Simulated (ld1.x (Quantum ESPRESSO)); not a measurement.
Scattering properties, PAW potential for gadolinium (Gd)

| Property | Result |
| --- | --- |
| Element | Gd (Z = 64) |
| Generator | ld1.x (Quantum ESPRESSO) 7.5 |
| Type | PAW |
| Functional | LDA (PZ) |
| Relativity | scalar-relativistic |
| Frozen core | [Kr] 4d10 |
| Valence charge | 18 |
| Reference configuration | 4f7 5s2 5p6 5d1 6s0 6p0 (charge +2) |
| Partial waves | 5s (bound): rcut 1.70, rcutus 1.90 bohr; 6s (bound, empty): rcut 1.70, rcutus 1.90 bohr; 5p (bound): rcut 2.40, rcutus 2.90 bohr; 6p (bound, empty): rcut 2.40, rcutus 2.90 bohr; 5d (bound): rcut 2.75, rcutus 3.05 bohr; 5d channel at -0.75 Ry: rcut 2.75, rcutus 3.05 bohr; 4f (bound): rcut 0.65, rcutus 0.85 bohr; 4f channel at -0.95 Ry: rcut 0.65, rcutus 0.85 bohr |
| Local potential | all-electron potential smoothed inside 2.90 bohr (lloc = -1) |
| Core correction | Bessel-smoothed model core inside 0.75 bohr |
| Augmentation charge | BESSEL, radius 0.70 bohr |

The phase is arctan(r·u′/u) with u = r·R(r), unwrapped; energies in Ry, scanned from -7 to 5 Ry. A pole is an energy at which the radial function vanishes at the test radius. The pseudo phase is shifted by a multiple of π to meet the all-electron one at the reference energy, and phase errors are pseudo minus all-electron; the curves can meet again beyond the range given. Levels narrower than the energy grid can be missing from the lists of poles.

```json
{"channel": "s", "radius (bohr)": "3.31", "reference energy (Ry)": "-1.12", "poles, all-electron": "-4.67, 0.35", "poles, pseudo": "-4.67, 0.34", "unbroken range about the reference energy with phases within 0.05 rad": "below 2.4", "phase error 1 Ry above the reference energy (rad)": "-0.001"}
{"channel": "p", "radius (bohr)": "3.31", "reference energy (Ry)": "-0.79", "poles, all-electron": "-2.97, 1.41", "poles, pseudo": "-2.97, 1.00", "unbroken range about the reference energy with phases within 0.05 rad": "below 0.9", "phase error 1 Ry above the reference energy (rad)": "-0.029"}
{"channel": "d", "radius (bohr)": "3.31", "reference energy (Ry)": "-1.13", "poles, all-electron": "-0.76, 3.34", "poles, pseudo": "-0.76, 3.43", "unbroken range about the reference energy with phases within 0.05 rad": "the whole range", "phase error 1 Ry above the reference energy (rad)": "-0.000"}
{"channel": "f", "radius (bohr)": "3.31", "reference energy (Ry)": "-1.67", "poles, all-electron": "-1.66, 1.59", "poles, pseudo": "-1.66, 1.63", "unbroken range about the reference energy with phases within 0.05 rad": "below 2.9", "phase error 1 Ry above the reference energy (rad)": "+0.000"}
```

Phases in the d channel:

```tsv
E (Ry)	all-electron	pseudo
-7.00	1.447	1.447
-6.74	1.444	1.444
-6.48	1.441	1.441
-6.22	1.438	1.438
-5.96	1.435	1.435
-5.70	1.431	1.431
-5.44	1.427	1.427
-5.18	1.422	1.422
-4.92	1.417	1.417
-4.66	1.411	1.411
-4.40	1.405	1.405
-4.14	1.398	1.398
-3.88	1.390	1.390
-3.62	1.381	1.381
-3.36	1.369	1.369
-3.10	1.356	1.356
-2.84	1.339	1.339
-2.58	1.316	1.316
-2.32	1.285	1.285
-2.06	1.238	1.238
-1.80	1.151	1.151
-1.54	0.929	0.929
-1.28	-0.171	-0.171
-1.02	-1.331	-1.331
-0.76	-1.572	-1.572
-0.50	-1.679	-1.679
-0.24	-1.757	-1.757
0.02	-1.837	-1.837
0.28	-1.943	-1.943
0.54	-2.123	-2.122
0.80	-2.517	-2.509
1.06	-3.357	-3.337
1.32	-4.042	-4.027
1.58	-4.330	-4.320
1.84	-4.467	-4.460
2.10	-4.547	-4.541
2.36	-4.600	-4.594
2.62	-4.639	-4.633
2.88	-4.670	-4.663
3.14	-4.695	-4.688
3.40	-4.718	-4.710
3.66	-4.739	-4.730
3.92	-4.759	-4.748
4.18	-4.780	-4.767
4.44	-4.803	-4.787
4.70	-4.830	-4.808
4.96	-4.862	-4.833
```

The calculation behind this needed 2 s of wall time on one thread (processor not recorded).
